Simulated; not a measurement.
All-electron atom: the curium ion Cm+ in [Rn] 5f6.5 6d0.5 7s2 (fractional occupations, a model configuration).

Calculated with a radial shooting solver on a logarithmic mesh with Libxc functionals: Dirac Kohn-Sham, BLYP, spin-unpolarised, spherical densities, finite nucleus; open shells fill j = l - 1/2 first; Fermi nuclear charge, rms radius 5.8153 fm.

Energy parts (eV):
total: -852821.01
kinetic: 1068426.60
electron-nucleus: -2222057.81
Hartree: 314936.69
exchange-correlation: -14126.49

Orbitals (lengths in bohr, moments of r in powers of bohr; r(max) is where P^2 peaks; r(90%) holds 90 % of the orbital's charge):
orbital	occ.	eigenvalue (eV)	r(90%)	r(max)	<r^4>	small-component weight
1s1/2	2	-128381.1	0.0238	0.007511	1.560e-07	1.41e-01
2s1/2	2	-24384.03	0.0840	0.04546	0.00002069	3.35e-02
2p1/2	2	-23579.40	0.0724	0.03201	0.00001164	3.37e-02
2p3/2	4	-18839.30	0.0868	0.04148	0.00002368	2.79e-02
3s1/2	2	-6248.916	0.204	0.1286	0.0007343	1.16e-02
3p1/2	2	-5874.975	0.196	0.1186	0.0006162	1.15e-02
3p3/2	4	-4770.677	0.223	0.1373	0.001032	9.85e-03
3d3/2	4	-4175.457	0.199	0.1052	0.0006459	9.74e-03
3d5/2	6	-3956.927	0.206	0.1101	0.0007467	9.33e-03
4s1/2	2	-1640.767	0.428	0.2855	0.01458	4.27e-03
4p1/2	2	-1468.627	0.429	0.2809	0.01465	4.17e-03
4p3/2	4	-1174.522	0.482	0.3167	0.02328	3.52e-03
4d3/2	4	-900.0825	0.486	0.3038	0.02380	3.30e-03
4d5/2	6	-846.7895	0.502	0.3138	0.02697	3.15e-03
4f5/2	6	-485.4117	0.501	0.2642	0.02668	2.81e-03
4f7/2	8	-471.0229	0.509	0.2685	0.02832	2.75e-03
5s1/2	2	-381.0612	0.866	0.5865	0.2486	1.43e-03
5p1/2	2	-311.7559	0.903	0.6004	0.2919	1.33e-03
5p3/2	4	-238.4055	1.02	0.6730	0.4682	1.10e-03
5d3/2	4	-136.3940	1.15	0.7189	0.7504	8.95e-04
5d5/2	6	-125.4253	1.19	0.7421	0.8626	8.43e-04
5f5/2	6	-16.5155	1.89	0.9080	6.201	4.30e-04
5f7/2	0.5	-15.0800	1.96	0.9258	7.154	4.10e-04
6s1/2	2	-64.5834	1.90	1.232	5.791	3.56e-04
6p1/2	2	-43.8455	2.14	1.335	9.190	2.88e-04
6p3/2	4	-31.6368	2.50	1.532	17.10	2.12e-04
6d3/2	0.5	-9.5706	3.98	2.069	108.0	9.06e-05
6d5/2	0	-8.7741	4.21	2.177	134.6	8.06e-05
7s1/2	2	-10.6990	4.95	3.036	258.0	5.31e-05

The highest occupied level is 6d3/2 at -9.571 eV. The electron density at the nucleus is 8.674e+06 e/bohr^3. The density falls to 0.001 e/bohr^3 at r = 4.83 bohr. Summed over all electrons, <r^2> = 79.89 bohr^2, which gives a Langevin (diamagnetic) susceptibility term of -63.3 x 10^-6 cm^3/mol.

Run time: the calculation behind this took 0.2 s of wall time on one thread of Arm Neoverse V2. The host was shared with other jobs.
